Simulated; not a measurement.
The O6–H7 bond of AlH5O2 (SMILES O.[OH][AlH2]) is stretched (multiplicity 1, the rest rigid).
Geometry at rest (charge 0, multiplicity 1):
```xyz
8

Al     0.6369    -0.3381    -0.2165
H      1.1816    -1.6142     0.5474
H      1.6371     0.6731    -0.9246
O     -0.9788    -0.4324    -0.8683
H     -1.4064    -1.2539    -1.1093
O     -0.1270     0.9155     1.1627
H     -1.0434     0.9007     0.8291
H      0.1975     1.8242     1.1170
```

Correlated levels freeze the cores.

Codes used: the program.

FIC-MRCISD+Q on CASSCF(4,3)/cc-pV(T+d)Z, total energies (hartree):

```
R (Å)       CASSCF       MRCISD  weight c² of the reference
-----  -----------  -----------  --------------------------
0.975  -394.719994  -395.254737                     0.88946
1.707  -394.593728  -395.121641                     0.88701
3.121  -394.538454  -395.049132                     0.89075
```

Problem. Add the Davidson correction (E_MRCISD − E_CASSCF)(1 − c²)/c² and give the energies above the first point at the three levels.

Solution. 
Corrections (hartree): -0.066460, -0.067246, -0.062632. Above the first point (kcal/mol):
- R = 1.707 Å: CASSCF 79.2, MRCISD 83.5, with the correction 83.0
- R = 3.121 Å: CASSCF 113.9, MRCISD 129.0, with the correction 131.4

Doubts at one or more of the structures used: active orbitals that take no part (FIC-MRCISD+Q on CASSCF(4,3)/cc-pV(T+d)Z).
